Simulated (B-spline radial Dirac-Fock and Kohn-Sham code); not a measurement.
X-ray scattering factor of Ra⁵¹⁺

System: radium as Ra⁵¹⁺, configuration [Kr] 4d1.

These are calculated numbers from a B-spline atomic structure program; the model is Dirac-Fock orbitals of the configuration average with a finite nucleus. f₀ is the Fourier transform of the spherical electron density, S the Waller-Hartree incoherent function, and s = sin θ/λ. The electron scattering factor follows from the Mott-Bethe formula f_e = 0.023934 Å⁻¹·(Z − f₀)/s².

```
s (Å⁻¹)      f₀       S  f_e (Å)
      0  37.000   0.000        –
   0.05  36.971   0.028  488.527
    0.1  36.886   0.110  122.337
   0.15  36.744   0.246   54.523
    0.2  36.547   0.433   30.787
   0.25  36.297   0.669   19.800
    0.3  35.995   0.951   13.830
   0.35  35.644   1.275   10.229
    0.4  35.247   1.636    7.891
   0.45  34.806   2.030    6.287
    0.5  34.326   2.453    5.139
    0.6  33.260   3.367    3.639
    0.7  32.080   4.343    2.731
    0.8  30.817   5.352    2.138
    0.9  29.501   6.369    1.729
      1  28.162   7.377    1.432
    1.1  26.826   8.366    1.210
    1.2  25.516   9.328    1.039
    1.4  23.041  11.156    0.793
    1.6  20.829  12.846    0.628
    1.8  18.910  14.390    0.510
      2  17.266  15.783    0.423
    2.5  14.053  18.673    0.283
      3  11.576  20.993    0.203
    3.5   9.521  22.999    0.153
      4   7.876  24.761    0.120
      5   5.829  27.614    0.079
      6   4.872  29.705    0.055
```

f₀ starts at the number of electrons, 37, and has fallen to half at s ≈ 1.85 Å⁻¹. The sum of ⟨r²⟩ over the electrons is 1.554 bohr². For an ion f_e diverges as s goes to zero, because of the net charge.
